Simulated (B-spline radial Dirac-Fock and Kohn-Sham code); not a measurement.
# Cross section and asymmetry of the 6p1/2 subshell of Cf²⁺

System: californium as Cf²⁺ in the configuration 1s2 2s2 2p6 3s2 3p6 3d10 4s2 4p6 4d10 4f14 5s2 5p6 5d10 5f10 6s2 6p6. The computed 6p1/2 threshold is 53.61 eV; without correlation, outer thresholds are uncertain by 1 to 2 eV. With an open shell the threshold is an average over the terms of the final ion.

The run's input, task.json:

```json
{"items": [{
  "Z": 98,
  "q": 2,
  "cfg": [[1, 0, 2], [2, 0, 2], [2, 1, 6], [3, 0, 2], [3, 1, 6], [3, 2, 10], [4, 0, 2], [4, 1, 6], [4, 2, 10], [4, 3, 14], [5, 0, 2], [5, 1, 6], [5, 2, 10], [5, 3, 10], [6, 0, 2], [6, 1, 6]],
  "A": 251,
  "rrms": 5.8435,
  "do": ["binding", "quiet", "photo", "scan"],
  "hv": [21.22, 40.81, 150, 297.0, 600, 673.0, 1520.0, 4000, 13400.0, 15000, 27000.0, 40000, 67700.0, 80000, 126000.0, 128000.0]
}]}
```

Command: `python xray_run.py task.json out`

Model: independent-particle photoionisation in a Dirac-Hartree-Slater potential with a Latter tail, all multipoles, thresholds from Dirac-Fock ΔSCF. Program: an atomic code on a B-spline grid. Interchannel coupling and autoionising resonances are not included, so magnitudes near threshold are approximate.

```tsv
kinetic energy (eV)	σ (Mb)	β
1.5	3.19	1.82
1.9	3.12	1.83
2.3	3.03	1.84
2.9	2.93	1.86
3.7	2.81	1.87
4.6	2.66	1.88
5.7	2.50	1.89
7.2	2.31	1.90
9.0	2.10	1.91
11.2	1.88	1.91
14.0	1.64	1.91
17.5	1.39	1.90
21.9	1.15	1.89
27.4	0.927	1.86
34.2	0.719	1.83
42.8	0.537	1.77
53.5	0.387	1.69
66.9	0.269	1.58
83.7	0.181	1.43
104.7	0.119	1.25
130.9	0.0761	1.04
163.6	0.0483	0.80
204.6	0.0305	0.54
255.8	0.0195	0.27
319.9	0.0127	0.06
400.0	0.00850	0.00
```

The cross section shows no minimum in this range. It is largest at the lowest energy, 3.19 Mb. β ranges from 0.00 (at 400.0 eV) to 1.91.
